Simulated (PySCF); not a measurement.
# `[O+]#[C-]->[Mo](<-[SH2])(<-[C-]#[O+])(<-[C-]#[O+])(<-[C-]#[O+])<-[C-]#[O+]`, C₅H₂MoO₅S: shieldings with and without spin–orbit coupling

Cartesian coordinates in Å; atom numbers follow the order of the lines, from 1:
```xyz
14

Mo    0.1094    0.0031   -0.2180
S     0.1325    0.0066    2.3751
H    -0.7941    0.9232    2.7403
H    -0.6650   -1.0223    2.7453
C     0.1427    0.0075   -2.1946
O     0.1559    0.0098   -3.3438
C     2.1568   -0.0101   -0.2097
O     3.3000   -0.0191   -0.2461
C    -1.9312    0.0173   -0.2621
O    -3.0754    0.0264   -0.3073
C     0.1270    2.0467   -0.2356
O     0.1365    3.1908   -0.2707
C     0.0967   -2.0399   -0.2455
O     0.0887   -3.1839   -0.2841
```

Calculated values (PySCF 2.14.0): GIAO shieldings, PBE0/pcSseg-1 (x2c-TZVPall-2c with s functions decontracted on Mo, pcSseg-1 with s functions decontracted on S), gas phase, Gaussian nuclear model, structure from PBE0-D3(BJ)/def2-SVP.

Equivalent atoms are averaged.

Isotropic shieldings, SFX2C-1e:
| atoms | σ (ppm) |
| --- | --- |
| Mo1 | 1031 |
| S2 | 695.8 |
| O6 | -91.7 |
| O8/O10/O12/O14 | -88.5 |
| C5 | -40.5 |
| C7/C9/C11/C13 | -33.8 |
| H3/H4 | 29.23 |

Task: Give the shieldings of the two-component calculation and the changes.

Result: 
```tsv
atoms	place against the nearest atom past Zn	spin change	σ, full (ppm)
Mo1	itself	+449	1479
S2	bonded	+36.0	731.8
O6	2 bonds away	+1.1	-90.6
O8/O10/O12/O14	2 bonds away	+0.8	-87.7
C5	bonded	+6.1	-34.4
C7/C9/C11/C13	bonded	+3.9	-29.9
H3/H4	2 bonds away	+0.52	29.75
```

Spin change: spin–orbit X2C less spin-free X2C; at a heavy nucleus it also holds the spin-dependent field terms, which shield all compounds of the element alike (a few ppm at F already). Among H and C the largest spin change is at C5 (bonded): shielded by 6.1 ppm, so its chemical shift falls against a spin-free estimate.

Task: How much does spin–orbit coupling lower the total energy, and what happens to the HOMO–LUMO gap?

Result: With screened-nuclear spin–orbit coupling the energy falls by 7.2 eV, nearly all of it in the cores of the heavy atoms; the gap goes from 4.57 to 4.56 eV.

Of two timed runs behind this (inputs of 14 atoms), the shorter needed 3.8 min of wall time and the longer 13 min, on one thread of Arm Neoverse V2. The hosts were shared with other jobs.
